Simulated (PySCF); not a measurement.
PySCF was given this input:
```python
from pyscf import gto, scf, dft

mol = gto.Mole()
mol.atom = '''
    Cl    0.638100    0.000000    0.000000
    H    -0.638100    0.000000    0.000000
'''
mol.basis = 'def2-svp'
mol.charge = 0
mol.spin = 2
mol.verbose = 5
mol.build()

mf = dft.UKS(mol)
mf.xc = 'blyp'
mf.kernel()
mf.analyze()
```

### Question
What does this run give for the nuclear repulsion energy, dipole moment, <S^2>, total energy, HOMO energy, number of basis functions?

### Answer

```json
{
  "nuclear_repulsion_energy": "7.0491 Eh",
  "dipole_moment": "2.54 D",
  "<S^2>": "2.002",
  "total_energy": "-460.3660 Eh",
  "HOMO energy": "-0.64 eV",
  "number_of_basis_functions": "23"
}
```

These values belong to triplet HCl (`mol.spin = 2`), an excited state: the molecule's ground state is a closed-shell singlet. The SCF solution isn't shown to be the lowest triplet either.
